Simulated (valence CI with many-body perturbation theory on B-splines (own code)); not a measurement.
## Ra17+: E2, M1 decay

Computed by valence CI with perturbative core correlation (CI+MBPT): three valence electrons over a frozen Dirac-Fock core [Xe] 4f14, radial functions for each j: 7 s, 7 p, 8 d, 6 f, 4 g, 1 h, with the one-electron correlation potential Σ1 (screened to all orders), the two-electron term Σ2, the three-electron term Σ3, Breit, model QED; selected single and double excitations, second order for the rest, scaled by the run's own slope (own B-spline code, finite nucleus).

No measured spectrum was set against this ion. As an estimate, terms of the open shell hold to 2 to 4 % of their energy, and close levels can change places. Excitations out of the core, of the other parity, are not computed and may begin above about 67 eV (a cautious bound); beyond it only levels of the ground parity were kept, without lifetimes.

Lines 1 to 50 of 120 in falling wavelength, among levels below 540310 cm⁻¹, chosen from the decays that carry over 1 % of a level's rate. Wavelengths and rates use the calculated energies, so an error of 3000 cm⁻¹ moves a line at 43680 Å by 130 % and its rate by three times that or more. Electric multipoles are in the length gauge, E1 and E2 with the static RPA response of the core. S is in atomic units (e²a₀⁴ for E2 and M2, e²a₀⁶ for E3), for M1 in squared Bohr magnetons. Weak lines are less certain than strong ones. Lines between different terms over intervals too small for the method are left out, as are lines whose strength nearly cancels. Intervals below about 3000 cm⁻¹, as at the head of this list, are uncertain by tens of per cent.

Levels are named by their leading jj configuration (3d3/2^4 stands for four electrons in 3d with j = 3/2), which in mixed levels can hold well under half, so a name can repeat and another be missing. Letters in brackets count levels of one name in rising energy.

```csv
λ vac (Å),Upper,Lower,Type,A (s⁻¹),S (a.u.)
43680,(5d3/2^2 5d5/2) J=9/2,(5d3/2^2 5d5/2) J=7/2,M1,1.01e-01,3.13e+00
13320,(5d3/2^2 5d5/2) J=1/2,(5d3/2^2 5d5/2) J=3/2,M1,9.78e+00,1.72e+00
6715,(5d3/2^2 5d5/2) J=7/2,(5d3/2^2 5d5/2) J=5/2 [a],M1,5.77e+01,5.18e+00
6508,(5d3/2 5d5/2^2) J=11/2,(5d3/2 5d5/2^2) J=9/2,M1,1.93e+01,2.37e+00
5506,(5d3/2 5d5/2^2) J=5/2 [b],(5d3/2 5d5/2^2) J=3/2 [a],M1,4.32e+01,1.60e+00
4463,(5d3/2 5d5/2^2) J=5/2 [a],(5d3/2 5d5/2^2) J=7/2 [a],M1,4.09e+01,8.09e-01
3401,(5d5/2^3) J=3/2,(5d3/2 5d5/2^2) J=3/2 [b],M1,1.15e+02,6.71e-01
3054,(5d3/2^2 5d5/2) J=5/2 [b],(5d3/2^2 5d5/2) J=7/2,M1,3.19e+01,2.02e-01
2877,(5d3/2 5d5/2^2) J=7/2 [b],(5d3/2 5d5/2^2) J=7/2 [a],M1,9.04e+01,6.38e-01
2789,(5d3/2 5d5/2^2) J=5/2 [a],(5d3/2^2 5d5/2) J=5/2 [b],M1,4.31e+02,2.08e+00
2675,(5d3/2^2 5d5/2) J=5/2 [b],(5d3/2^2 5d5/2) J=3/2,M1,2.71e+02,1.15e+00
2370,(5d3/2 5d5/2^2) J=3/2 [b],(5d3/2 5d5/2^2) J=1/2,M1,3.09e+02,6.10e-01
2255,(5d5/2^3) J=5/2,(5d3/2 5d5/2^2) J=3/2 [b],M1,3.20e+02,8.16e-01
2249,(5d5/2^3) J=9/2,(5d3/2 5d5/2^2) J=11/2,M1,2.07e+02,8.75e-01
2231,(5d3/2 5d5/2^2) J=5/2 [b],(5d3/2^2 5d5/2) J=5/2 [b],M1,8.05e+02,1.99e+00
2191,(5d3/2^2 5d5/2) J=5/2 [a],(5d3/2^3) J=3/2,M1,2.60e+03,6.10e+00
2165,(5d3/2 5d5/2^2) J=7/2 [a],(5d3/2^2 5d5/2) J=7/2,M1,1.01e+03,3.04e+00
2163,(5d3/2 5d5/2^2) J=3/2 [b],(5d3/2 5d5/2^2) J=3/2 [a],M1,5.07e+02,7.61e-01
2099,(5d3/2^2 5d5/2) J=5/2 [b],(5d3/2^2 5d5/2) J=5/2 [a],M1,6.06e+01,1.25e-01
2074,(5d3/2 5d5/2^2) J=7/2 [b],(5d3/2^2 5d5/2) J=5/2 [b],M1,1.63e+02,4.31e-01
2001,(5d3/2 5d5/2^2) J=9/2,(5d3/2^2 5d5/2) J=9/2,M1,1.91e+03,5.67e+00
1913,(5d3/2 5d5/2^2) J=9/2,(5d3/2^2 5d5/2) J=7/2,M1,1.24e+03,3.22e+00
1789,(5d3/2^2 5d5/2) J=3/2,(5d3/2^3) J=3/2,M1,2.20e+03,1.87e+00
1769,(5d3/2 5d5/2^2) J=3/2 [a],(5d3/2^2 5d5/2) J=1/2,M1,7.42e+02,6.09e-01
1740,(5d5/2^3) J=3/2,(5d3/2 5d5/2^2) J=5/2 [b],M1,2.17e+02,1.69e-01
1672,(5d5/2^3) J=9/2,(5d3/2 5d5/2^2) J=9/2,M1,2.88e+03,4.99e+00
1652,(5d3/2^2 5d5/2) J=7/2,(5d3/2^3) J=3/2,E2,1.91e+00,1.68e-01
1651,(5d3/2 5d5/2^2) J=1/2,(5d3/2^2 5d5/2) J=1/2,M1,4.26e+03,1.42e+00
1637,(5d3/2 5d5/2^2) J=7/2 [a],(5d3/2^2 5d5/2) J=5/2 [a],M1,4.55e+03,5.92e+00
1577,(5d3/2^2 5d5/2) J=1/2,(5d3/2^3) J=3/2,M1,8.13e+02,2.37e-01
1577,(5d3/2^2 5d5/2) J=1/2,(5d3/2^3) J=3/2,E2,1.16e+01,2.03e-01
1562,(5d3/2 5d5/2^2) J=3/2 [a],(5d3/2^2 5d5/2) J=3/2,M1,4.35e+03,2.46e+00
1530,(5d3/2 5d5/2^2) J=11/2,(5d3/2^2 5d5/2) J=9/2,M1,1.39e+03,2.22e+00
1517,(5d5/2^3) J=9/2,(5d3/2 5d5/2^2) J=7/2 [a],M1,4.03e+03,5.22e+00
1505,(5d5/2^3) J=3/2,(5d3/2 5d5/2^2) J=5/2 [a],M1,2.69e+03,1.36e+00
1469,(5d3/2 5d5/2^2) J=1/2,(5d3/2^2 5d5/2) J=3/2,M1,2.15e+02,5.05e-02
1458,(5d3/2 5d5/2^2) J=5/2 [a],(5d3/2^2 5d5/2) J=7/2,M1,1.94e+02,1.34e-01
1449,(5d5/2^3) J=5/2,(5d3/2 5d5/2^2) J=7/2 [b],M1,1.09e+03,7.34e-01
1397,(5d5/2^3) J=3/2,(5d3/2 5d5/2^2) J=1/2,M1,1.55e+03,6.25e-01
1381,(5d5/2^3) J=5/2,(5d3/2 5d5/2^2) J=5/2 [b],M1,1.81e+03,1.06e+00
1372,(5d3/2 5d5/2^2) J=3/2 [b],(5d3/2^2 5d5/2) J=5/2 [b],M1,2.53e+03,9.70e-01
1365,(5d3/2 5d5/2^2) J=5/2 [a],(5d3/2^2 5d5/2) J=3/2,M1,2.22e+03,1.26e+00
1346,(5d3/2 5d5/2^2) J=3/2 [a],(5d3/2^2 5d5/2) J=5/2 [a],M1,2.13e+03,7.71e-01
1322,(5d5/2^3) J=3/2,(5d3/2 5d5/2^2) J=3/2 [a],M1,2.61e+03,8.93e-01
1289,(5d3/2 5d5/2^2) J=5/2 [b],(5d3/2^2 5d5/2) J=7/2,M1,1.31e+03,6.27e-01
1271,(5d3/2 5d5/2^2) J=7/2 [b],(5d3/2^2 5d5/2) J=9/2,M1,7.37e+02,4.49e-01
1235,(5d3/2 5d5/2^2) J=7/2 [b],(5d3/2^2 5d5/2) J=7/2,M1,7.20e+02,4.02e-01
1229,(5d5/2^3) J=5/2,(5d3/2 5d5/2^2) J=5/2 [a],M1,2.55e+03,1.05e+00
1198,(5d3/2 5d5/2^2) J=5/2 [a],(5d3/2^2 5d5/2) J=5/2 [a],M1,3.19e+02,1.22e-01
1104,(5d5/2^3) J=5/2,(5d3/2 5d5/2^2) J=3/2 [a],M1,3.15e+03,9.42e-01
```

Timing: the calculation behind this took 93 s of wall time on one thread of Intel Xeon at 2.3 GHz. The host was shared with other jobs, which can slow a run.
